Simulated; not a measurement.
The numbers below are computed, except where a source is named.
All-electron atom: I+ in [Kr] 4d10 5s2 5p4 (the NIST ground configuration). Code: a radial shooting solver on a logarithmic mesh with Libxc functionals. Model: scalar-relativistic Kohn-Sham, r2SCAN, spin-polarised, spherical densities, finite nucleus; open shells are filled with parallel spins first (spin-orbit coupling, left out, can overturn this in heavy ions); meta-GGA in the generalised Kohn-Sham scheme; Fermi nuclear charge, rms radius 4.75 fm.

Normalised radial functions P(r) = r R(r), r in bohr:

r	4d down
0.00146	0.0000
0.002231	0.0000
0.003437	0.0001
0.005252	0.0003
0.008089	0.0010
0.01236	0.0034
0.01904	0.0106
0.02909	0.0311
0.04481	0.0860
0.06848	0.2056
0.1055	0.4118
0.1612	0.6043
0.2483	0.5000
0.3794	-0.1352
0.5844	-0.9469
0.893	-1.1055
1.375	-0.6098
2.102	-0.1688
3.237	-0.0197
4.947	-0.0007
7.62	0.0000

4d down: eigenvalue -60.793 eV, 1 radial node at r = 0.354 bohr, <r> = 0.918 bohr, 90 % of the charge inside 1.40 bohr.

Run time: the calculation behind this took 0.2 s of wall time on one thread (processor not recorded).
